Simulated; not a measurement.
Species: the lawrencium ion Lr72+. Configuration: [Ar] 3d10 4s2 4p1 (the NIST ground configuration). Method: scalar-relativistic Kohn-Sham, LDA (Slater exchange, VWN5 correlation), spin-polarised, spherical densities, finite nucleus; open shells are filled with parallel spins first (spin-orbit coupling, left out, can overturn this in heavy ions); Fermi nuclear charge, rms radius 5.95 fm (estimated from 0.836 A^(1/3) + 0.57 fm); computed with a radial shooting solver on a logarithmic mesh with Libxc functionals.

Unscreened Slater integrals over Kohn-Sham orbitals (cm^-1). They are taken over the spin-up orbitals.

\begin{tabular}{lr}
integral & value \\ \hline
F0(4p,4p) & 770220 \\
F2(4p,4p) & 396000 \\
F0(4p,4s) & 791420 \\
G1(4p,4s) & 521200 \\
F0(4p,3d) & 970060 \\
F2(4p,3d) & 291950 \\
G1(4p,3d) & 94274 \\
G3(4p,3d) & 96683 \\
F0(4p,3p) & 954750 \\
F2(4p,3p) & 309350 \\
G0(4p,3p) & 86104 \\
G2(4p,3p) & 102600 \\
F0(4s,4s) & 815920 \\
F0(4s,3d) & 1011600 \\
G2(4s,3d) & 105390 \\
F0(4s,3p) & 994610 \\
G1(4s,3p) & 107670 \\
F0(3d,3d) & 1703400 \\
F2(3d,3d) & 875270 \\
F4(3d,3d) & 564940 \\
F0(3d,3p) & 1599600 \\
F2(3d,3p) & 768620 \\
G1(3d,3p) & 836350 \\
G3(3d,3p) & 555180 \\
F0(3p,3p) & 1542300 \\
F2(3p,3p) & 765520 \\
\end{tabular}

Derived for the open shells (J is the average intra-shell exchange parameter used in DFT+U). 4p: J = F2/5 = 79200 cm^-1.

Time and hardware: the calculation behind this took 0.22 s (wall time) on one thread (processor not recorded).
